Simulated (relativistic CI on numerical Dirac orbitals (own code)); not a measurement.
## Inner-shell lines of Hf XXXVII

Calculated at this level of theory: Dirac-Coulomb-Breit CI, separate exchange-only KLI orbitals for each configuration, model QED, unscaled Slater integrals (own radial code, finite nucleus).

Configurations in the expansion (outside the closed core 1s2 2s2 3s2 3p6 3d10 4s2 4p6): 2p⁶, 2p⁵4d, 2p⁵5s, 2p⁵5d. Levels of other configurations are missing.

The table holds the strongest lines. The upper levels have an inner-shell vacancy. Auger decay, open to those above the ionisation limit, is not computed, and radiative decays to configurations outside the model are missing too. Absolute energies can be off by a few tenths of a per cent, so close lines can change order. LS names give the leading component, which can be well under half, for lower levels too. Brackets number the levels in order of energy.

```tsv
λ (Å)	Upper	Lower	A (s⁻¹)	gA (s⁻¹)
1.29297	2p⁵4d ³P°1 [3]	2p⁶ ¹S0 [1]	1.22e+13	3.65e+13
1.28951	2p⁵4d ¹P°1 [9]	2p⁶ ¹S0 [1]	4.69e+14	1.41e+15
1.23067	2p⁵5s ¹P°1 [11]	2p⁶ ¹S0 [1]	1.09e+13	3.27e+13
1.21265	2p⁵5d ³P°1 [13]	2p⁶ ¹S0 [1]	5.44e+12	1.63e+13
1.21135	2p⁵5d ¹P°1 [19]	2p⁶ ¹S0 [1]	2.01e+14	6.03e+14
1.1508	2p⁵4d ³D°1 [21]	2p⁶ ¹S0 [1]	2.92e+14	8.75e+14
1.10169	2p⁵5s ³P°1 [25]	2p⁶ ¹S0 [1]	3.65e+12	1.10e+13
1.08699	2p⁵5d ³D°1 [27]	2p⁶ ¹S0 [1]	1.24e+14	3.72e+14
```

Cost: the run behind this needed 0.34 s of wall time on one thread (processor not recorded).
